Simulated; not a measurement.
Po9+, 75 electrons, occupied as [Xe] 4f14 5d7.

Method: non-relativistic Kohn-Sham, LB94 model potential, spin-polarised, spherical densities, point nucleus; open shells are filled with parallel spins first (spin-orbit coupling, left out, can overturn this in heavy ions); relativity is left out, which matters for an element this heavy; computed with a radial shooting solver on a logarithmic mesh with Libxc functionals.

Energy parts (Ry):
kinetic: 41386.4230
electron-nucleus: -97606.6143
Hartree: 15648.8689
(The LB94 potential has no energy functional, so no total or exchange-correlation energy is given.)

Orbitals (lengths in bohr, moments of r in powers of bohr; r(90%) holds 90 % of the orbital's charge):
orbital  occ.  eigenvalue (Ry)  r(90%)
1s down     1        -6132.321  0.0320
1s up       1        -6132.319  0.0320
2s up       1        -1049.666   0.116
2s down     1        -1049.650   0.116
2p up       3        -1012.799   0.103
2p down     3        -1012.791   0.103
3s up       1        -261.9150   0.276
3s down     1        -261.9092   0.276
3p up       3        -244.1188   0.268
3p down     3        -244.1087   0.268
3d up       5        -210.7824   0.242
3d down     5        -210.7608   0.242
4s up       1        -68.06204   0.589
4s down     1        -68.04211   0.589
4p up       3        -60.14566   0.598
4p down     3        -60.12671   0.598
4d up       5        -45.47389   0.616
4d down     5        -45.45762   0.617
4f up       7        -25.47175   0.653
4f down     7        -25.46243   0.653
5s up       1        -20.32560    1.25
5s down     1        -20.28167    1.25
5p up       3        -17.50169    1.33
5p down     3        -17.44457    1.33
5d up       5        -12.71215    1.54
5d down     2        -12.63080    1.54
6s up       0         -9.20594    2.40
6s down     0         -9.12794    2.41
6p up       0         -8.19186    2.57
6p down     0         -8.12113    2.58

The highest occupied level is 5d down at -171.85 eV. Spin moment in Bohr magnetons: 3. Summed over all electrons, <r^2> = 23.59 bohr^2, which gives a Langevin (diamagnetic) susceptibility term of -18.7 x 10^-6 cm^3/mol. For comparison, the ionisation energy in NIST's Atomic Spectra Database is 166 eV (theoretical). In exact Kohn-Sham theory the highest level is minus the ionisation energy; the functional's error, spin-orbit coupling or QED terms that a run lacks, the filling of open shells and the uncertainty of a tabulated value can all part the two. The electron density at the nucleus is 4.265e+05 e/bohr^3. The density falls to 0.001 e/bohr^3 at r = 2.43 bohr. The spin density at the nucleus is -2.028 e/bohr^3 (1s 0.080, 2s -0.779, 3s 0.449, 4s 1.525, 5s -3.303).

Run time: the calculation behind this took 0.18 s of wall time on one thread (processor not recorded).
